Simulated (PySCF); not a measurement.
CH₃Cl₂ISi, SMILES I[Si](Cl)(Cl)C.

The structure is a stationary point at B3LYP-D3(BJ)/def2-SVP. The def2 effective core potentials stand for the cores of I; spin–orbit coupling is left out.

Two levels are set side by side: PBE/def2-TZVP (PySCF) and B3LYP/def2-TZVP (PySCF). Same geometry, gas phase. Differences are taken from unrounded values.

```csv
quantity,B3LYP
orbital gap (eV),6.36
highest occupied level (eV),-7.68
lowest empty level (eV),-1.32
dipole moment (D),1.87
mean polarisability (bohr³),91.6
```

Task: What does PBE give, and how far is it from B3LYP? (Estimate from the structure and the level; the computed values follow.)

Result: 
```json
[
 {"quantity": "orbital gap (eV)", "PBE": "4.83", "PBE minus B3LYP": "-1.53"},
 {"quantity": "highest occupied level (eV)", "PBE": "-6.77", "PBE minus B3LYP": "0.90"},
 {"quantity": "lowest empty level (eV)", "PBE": "-1.95", "PBE minus B3LYP": "-0.63"},
 {"quantity": "dipole moment (D)", "PBE": "1.85", "PBE minus B3LYP": "-0.02"},
 {"quantity": "mean polarisability (bohr³)", "PBE": "94.2", "PBE minus B3LYP": "2.7"}
]
```

Without exact exchange PBE keeps part of each electron's self-repulsion, which lifts occupied levels and narrows the gap. Differences between two approximate levels are no errors against the true value.

Rough cost on one machine, each run with all the roots and properties that it gave: B3LYP against PBE within a factor of 2.
